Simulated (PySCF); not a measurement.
The PySCF input:
```python
from pyscf import gto, scf

mol = gto.Mole()
mol.atom = '''
    S    -0.80955851   -0.03765018    0.59460666
    S     0.80955851    0.03765018   -0.59460666
    H    -1.71863123   -0.08126760   -0.40514565
    H     1.71863123    0.08126760    0.40514566
'''
mol.basis = 'def2-sv(p)'
mol.charge = 1
mol.spin = 3
mol.verbose = 3
mol.build()

mf = scf.ROHF(mol)
mf.kernel()
mf.analyze()
```

Task: What does this run give for the number of basis functions, total energy?

Result: 
```
Property                          Value
-------------------------  ------------
number of basis functions            40
total energy               -795.4235 Eh
```

The input sets a quartet (three unpaired electrons), an excited spin state of the disulfane cation, whose ground state is a doublet. The SCF solution isn't shown to be the lowest quartet either.
